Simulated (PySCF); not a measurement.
Here is a job for PySCF.
```python
from pyscf import gto, scf, mcscf
import numpy

mol = gto.Mole()
mol.atom = '''
    Si   -1.054967   -0.385113    0.011308
    P     1.019849    0.404677   -0.011056
    H    -1.752619    0.087713    1.211388
    H    -1.774903    0.078565   -1.179141
    H     1.508996   -0.418589    0.988501
    H     1.490336   -0.426249   -1.013227
'''
mol.basis = 'cc-pvdz'
mol.charge = 0
mol.spin = 1
mol.verbose = 4
mol.build()

mf = scf.ROHF(mol)
mf.kernel()
mc = mcscf.CASSCF(mf, 3, 3)
mc.kernel()
occ = numpy.linalg.eigvalsh(mc.fcisolver.make_rdm1(mc.ci, mc.ncas, mc.nelecas))[::-1]
ss = mc.fcisolver.spin_square(mc.ci, mc.ncas, mc.nelecas)[0]
print('natural occupations', occ.round(4), ' <S^2>', round(ss, 4))
```

**Question.** Estimate the natural occupations of the active orbitals that CASSCF(3,3)/cc-pVDZ run with PySCF returns for this input.

**Answer.** 1.98, 1.00, 0.02

**Question.** Predict the dipole moment of the ROHF/cc-pVDZ reference, before the CASSCF step.

**Answer.** 0.89 D

**Question.** Give the total energy at the level CASSCF(3,3)/cc-pVDZ.

**Answer.** -631.9643 Eh

These values belong to the state on which the SCF converged, which isn't shown to be the lowest.
